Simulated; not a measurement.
Rb4+, configuration [Ar] 3d10 4s2 4p3 (the NIST ground configuration).

Calculated with a radial shooting solver on a logarithmic mesh with Libxc functionals: Dirac Kohn-Sham, revPBE, spin-unpolarised, spherical densities, finite nucleus; open shells are shared between the two j in proportion to 2j + 1; Fermi nuclear charge, rms radius 4.2036 fm.

Energy parts (Ry):
total: -5954.00026
kinetic: 6123.91961
electron-nucleus: -14250.96656
Hartree: 2371.87383
exchange-correlation: -198.82714

Orbitals (lengths in bohr, moments of r in powers of bohr; r(max) is where P^2 peaks):
orbital  occ.  eigenvalue (Ry)     <r^2>   r(max)      <r>  small-component weight
1s1/2       2        -1108.551  0.002187  0.02628  0.04029                1.81e-02
2s1/2       2        -151.4388   0.03721   0.1496   0.1775                3.61e-03
2p1/2       2        -137.7061   0.02845   0.1173   0.1522                3.61e-03
2p3/2       4        -133.2376   0.02987   0.1207   0.1563                3.51e-03
3s1/2       2        -25.74895    0.2985   0.4509   0.5098                8.99e-04
3p1/2       2        -20.82647    0.3050   0.4404   0.5108                8.47e-04
3p3/2       4        -20.15374    0.3172   0.4493   0.5211                8.22e-04
3d3/2       4        -11.54552    0.3309   0.3913   0.5203                7.06e-04
3d5/2       6        -11.43081    0.3355   0.3939   0.5240                6.99e-04
4s1/2       2         -5.76443     2.091    1.225    1.361                1.81e-04
4p1/2       1         -4.50374     2.557    1.331    1.501                1.51e-04
4p3/2       2         -4.41735     2.639    1.353    1.525                1.47e-04

The highest occupied level is 4p3/2 at -60.101 eV. The electron density at the nucleus is 5.499e+04 e/bohr^3.

Time and hardware: the calculation behind this took 0.1 s of wall time on one thread (processor not recorded).
